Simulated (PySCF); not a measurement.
H2MgS, SMILES [MgH][SH]. Atoms are numbered in the order given.

```xyz
4

Mg     0.0008     1.2525     0.0000
H      0.0325     2.9406     0.0000
S     -0.0814    -1.0500     0.0000
H      1.2593    -1.1709     0.0000
```

Geometry: B3LYP-D3(BJ)/def2-TZVP.

The numbers are results of PBE/def2-TZVPD run with PySCF, not measurements.

Mulliken values depend strongly on the basis, most of all with diffuse functions as here. ESP charges are fitted to the potential on shells at 1.4 to 2.0 van der Waals radii. Atomic charges (e):

```json
[
 {"atom": "Mg1", "IAO": "1.27", "meta-Löwdin": "1.16", "Mulliken": "0.43", "ESP fit": "0.74"},
 {"atom": "H2", "IAO": "-0.51", "meta-Löwdin": "-0.45", "Mulliken": "-0.09", "ESP fit": "-0.36"},
 {"atom": "S3", "IAO": "-0.85", "meta-Löwdin": "-0.80", "Mulliken": "-0.54", "ESP fit": "-0.50"},
 {"atom": "H4", "IAO": "0.10", "meta-Löwdin": "0.10", "Mulliken": "0.20", "ESP fit": "0.12"}
]
```
